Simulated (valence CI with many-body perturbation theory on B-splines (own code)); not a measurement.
Which ion has this spectrum?

A relativistic CI+MBPT calculation for an atom or ion with 73 electrons gives these levels (cm⁻¹):

```tsv
J	Parity	E	g
5/2	even	0.0	1.29
5/2	even	110887	1.34
7/2	even	135088	1.17
3/2	even	137976	1.16
11/2	even	141083	1.11
9/2	even	149305	1.14
5/2	even	155480	1.13
1/2	even	161656	1.77
7/2	even	164562	1.07
3/2	even	197476	0.80
5/2	even	244651	1.32
7/2	even	261985	1.22
11/2	even	266053	1.10
9/2	even	268641	1.15
```

The energies are calculated, and their last digits are not significant.

**Question.** Which is it?
A. Cm23+
B. No29+
C. Fm27+
D. Es26+

**Answer.** D. Es26+, ground level (5d3/2^4 5d5/2) J=5/2.

Time and hardware: the calculation behind this took 5.9 min on one thread of Arm Neoverse V1. The host was shared with other jobs, which can slow a run.
